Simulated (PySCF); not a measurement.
F$_{3}$Ge, charge +1, singlet, at a GFN2-xTB geometry (a state made from the parent by changing its charge).

Input for PySCF:
```python
from pyscf import gto, scf, dft

mol = gto.Mole()
mol.atom = '''
    F    -1.06955497   -1.29731150    0.03732072
    Ge    0.00000000    0.00000000   -0.00000000
    F     1.65849644   -0.27790088   -0.02276996
    F    -0.58894146    1.57521237   -0.01455076
'''
mol.basis = 'sto-3g'
mol.charge = 1
mol.verbose = 3
mol.build()

mf = dft.UKS(mol)
mf.xc = 'lda,vwn'
mf.kernel()
mf.analyze()
```

Question: What nuclear repulsion energy does SVWN5/STO-3G in PySCF give?

Answer: 316.0063 Eh

Question: What number of basis functions does SVWN5/STO-3G give?

Answer: 33
